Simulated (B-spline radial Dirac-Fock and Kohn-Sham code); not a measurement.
The Cm-like isoelectronic sequence (96 electrons), Z = 96 to 103

These are calculated numbers from a radial finite-basis atomic code; the model is Dirac-Fock energy differences between relaxed states, corrected for Breit and QED terms. Binding energies in eV, tabulated ground configurations. No correlation.

| ion | configuration | 2p3/2 | 5p1/2 | 6p1/2 | 6p3/2 | outermost level | NIST ionisation energy |
| --- | --- | --- | --- | --- | --- | --- | --- |
| Cm | [Rn] 5f7 6d1 7s2 | 18978.4 | 323.1 | 39.50 | 27.24 | 4.34 (6d) | 5.992241 |
| Bk⁺ | [Rn] 5f9 7s1 | 19445.4 | 338.8 | 44.35 | 31.71 | 11.09 (7s) | 11.9 ± 0.4 |
| Cf²⁺ | [Rn] 5f10 | 19925.1 | 361.8 | 53.61 | 39.96 | 21.80 (5f) | 22.4 ± 0.4 |
| Es³⁺ | [Rn] 5f10 | 20420.2 | 394.7 | 69.49 | 53.94 | 38.55 (5f) | 38.8 ± 0.4 |
| Fm⁴⁺ | [Rn] 5f10 | ? | ? | ? | ? | ? | ? |
| Md⁵⁺ | [Rn] 5f10 | 21434.5 | 467.7 | 105.7 | 85.72 | 77.56 (5f) | 76 ± 2 |
| No⁶⁺ | [Rn] 5f10 | 21953.4 | 507.5 | 125.8 | 103.3 | 99.51 (5f) | 97 ± 2 |
| Lr⁷⁺ | [Rn] 5f10 | 22480.1 | 549.3 | 147.3 | 122.0 | 122.0 (6p3/2) | – |

Task: Fill in the row of Fm⁴⁺.

Result: 2p3/2 20923.4, 5p1/2 430.1, 6p1/2 86.91, 6p3/2 69.23, outermost 57.20 (5f), NIST 55 ± 1.9 eV.

NIST's values are for the lowest levels; a dash marks a value that is missing or belongs to another shell. Their kind here: measured, semi-empirical, theoretical. Where a p, d or f shell is open in either ion the computed value averages over both j values and all terms, while the table refers to the lowest levels; that difference holds spin-orbit splitting (largest in heavy or highly charged ions), term energies where several electrons share open shells, and correlation, and it can reach 10 % or more.
